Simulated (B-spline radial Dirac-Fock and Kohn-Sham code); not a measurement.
# Core and valence levels of Bk

System: the Bk atom, configuration [Rn] 5f9 7s1 7p1 (an excited configuration); nuclear rms radius 5.8153 fm (A = 247).

Input of the calculation (task.json; shells as n, l, electrons):

```json
{"items": [{
  "Z": 97,
  "q": 0,
  "cfg": [[1, 0, 2], [2, 0, 2], [2, 1, 6], [3, 0, 2], [3, 1, 6], [3, 2, 10], [4, 0, 2], [4, 1, 6], [4, 2, 10], [4, 3, 14], [5, 0, 2], [5, 1, 6], [5, 2, 10], [5, 3, 9], [6, 0, 2], [6, 1, 6], [7, 0, 1], [7, 1, 1]],
  "A": 247,
  "rrms": 5.8153,
  "do": ["binding"]
}]}
```

Launch: `python xray_run.py task.json out`

Level of theory: Dirac-Fock energy differences between relaxed states, corrected for Breit and QED terms; a B-spline atomic structure program. Electron correlation is not included. Energies are counted from the vacuum level. Subshells whose hole state is unreliable or did not converge are left out.

All terms are in eV, carry their sign (relaxation lowers the binding energy) and add up to the binding energy; ⟨r⟩ is the mean radius of the orbital in the initial state.

```
subshell  −ε (Koopmans)  relaxation    Breit  self-energy  vacuum polarisation  binding energy  ⟨r⟩ (bohr)
      1s       132556.1     -112.92  -578.38      -424.89               115.01        131555.0       0.013
      2s        25467.8      -68.97   -73.83       -72.12                19.00         25271.9       0.052
   2p1/2        24579.1      -75.19  -122.32        -8.31                 2.72         24376.0       0.042
   2p3/2        19577.6      -68.00   -62.40        -6.72                -0.54         19439.9       0.053
      3s         6627.7      -40.94   -14.95       -16.97                 4.49          6559.3       0.136
   3p1/2         6222.5      -42.68   -25.14        -2.41                 0.71          6153.0       0.127
   3p3/2         5043.1      -38.69   -11.96        -1.83                -0.17          4990.4       0.147
   3d3/2         4413.3      -42.62   -10.87         1.02                -0.19          4360.6       0.126
   3d5/2         4183.2      -41.35    -7.20         0.44                -0.18          4134.9       0.132
      4s         1788.6      -21.20    -3.55        -4.61                 1.23          1760.4       0.293
   4p1/2         1601.6      -21.43    -6.08        -0.57                 0.19          1573.7       0.291
   4p3/2         1282.2      -19.31    -2.47        -0.42                -0.06          1259.9       0.328
   4d3/2          986.3      -19.71    -1.90         0.31                -0.06           964.9       0.322
   4d5/2          928.3      -19.10    -1.00         0.16                -0.06           908.3       0.333
   4f5/2          538.2      -20.21    -0.13         0.28                -0.05           518.1       0.318
   4f7/2          522.6      -19.87     0.28         0.22                -0.04           503.2       0.324
      5s          422.5      -10.32    -0.83        -1.18                 0.32           410.5       0.606
   5p1/2          344.8       -9.95    -1.38        -0.11                 0.04           333.4       0.627
   5p3/2          265.2       -8.66    -0.46        -0.08                -0.02           255.9       0.704
   5d3/2          148.6       -7.69    -0.25         0.09                -0.02           140.7       0.779
   5d5/2          136.4       -7.29    -0.07         0.06                -0.02           129.1       0.806
      5f          11.81       -4.31     0.10         0.04                -0.01            7.64       1.232
   6p1/2          41.95       -2.76    -0.21        -0.01                 0.01           38.98       1.499
   6p3/2          28.49       -2.09    -0.05         0.00                -0.01           26.35       1.762
      7s           6.94       -0.31    -0.01        -0.02                 0.01            6.60       4.076
      7p           3.10       -0.05     0.00         0.00                 0.00            3.05       6.564
```

For the deepest level, K (1s), the Breit terms make up -0.440 % of the binding energy, QED -0.236 % and orbital relaxation -0.086 %.

Spin-orbit splittings: 2p 4936.1 eV, 3p 1162.5 eV, 3d 225.7 eV, 4p 313.8 eV, 4d 56.60 eV, 4f 14.89 eV, 5p 77.47 eV, 5d 11.68 eV.
